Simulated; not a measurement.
The numbers below are computed, except where a source is named.
The krypton ion Kr19+, 17 electrons, occupied as [Ne] 3s1.75 3p5 4p0.25 (fractional occupations, a model configuration). Code: a radial shooting solver on a logarithmic mesh with Libxc functionals. Model: scalar-relativistic Kohn-Sham, TASK exchange with Perdew-Wang LDA correlation, spin-polarised, spherical densities, finite nucleus; open shells are filled with parallel spins first; meta-GGA in the generalised Kohn-Sham scheme; Fermi nuclear charge, rms radius 4.1884 fm.

Radial electron density D(r) = 4 pi r^2 rho(r):

```
   r/bohr * D(r) (the largest magnitude, 51.4, reaches the edge; | marks zero)
 0.002272 | *
 0.002888 |   *
 0.003701 |    *
 0.004705 |       *
 0.005981 |          *
 0.007665 |               *
 0.009744 |                     *
  0.01249 |                             *
  0.01587 |                                    *
  0.02034 |                                           *
  0.02586 |                                               *
  0.03287 |                                               *
  0.04212 |                                           *
  0.05355 |                                        *
  0.06862 |                                        *
  0.08724 |                                               *
   0.1109 |                                                      *
   0.1421 |                                                     *
   0.1807 |                                        *
   0.2315 |                        *
   0.2943 |                 *
   0.3741 |                   *
   0.4794 |                  *
   0.6095 |         *
    0.781 |  *
   0.9929 |*
    1.272 *
    1.617 *
    2.056 *
```

D(r) has 3 maxima, at r = 0.0292, 0.124, 0.405 bohr, and minima at 0.0594, 0.297 bohr, inside which lie 2.05, 10.43 electrons.

Cost: the calculation behind this took 0.19 s (wall time) on one thread (processor not recorded).
